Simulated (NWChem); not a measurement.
```csv
,SMILES,formula,geometry optimised at
A,C=C(F)C(=C)Cl,C4H4ClF,PBE0/def2-SVP
B,C=C([SiH3])[SiH3],C2H8Si2,PBE0/def2-SVP
C,[F][Hf]([F])([F])[NH2],HfNH2F3,PBE0/def2-SVP
D,[F][W]([OH])(=[S])=[NH],WNH2SOF,PBE0/def2-SVP
```

**Question.** Rank by dipole moment, lowest first, as NWChem gives it at M06-L/def2-SVP; def2 core potentials past Kr. Flexible species stand in one conformer each, which need not be the lowest.

**Answer.** A (0.17 D), B (0.81 D), C (2.51 D), D (3.78 D)
